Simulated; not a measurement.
**Question.** Name a neutral molecule of C, F, Ga, S and H with LUMO energy (ωB97M-V/def2-TZVPP) between 0.55 and 0.85 eV and HOMO energy (ωB97M-V/def2-TZVPP) between -9.95 and -9.65 eV (PBE0-D4/def2-TZVP geometry).

**Answer.** `[CH3][Ga]([SH])[CH2]F` (0.81 eV, -9.79 eV). Other molecules can fit too; these were computed, each in one conformer that needn't be the lowest.

Wall time of a run on this molecule: PBE0-D4/def2-TZVP relaxation, 32 s. It ran on 4 threads of Arm Neoverse V2. Shared host; development build.
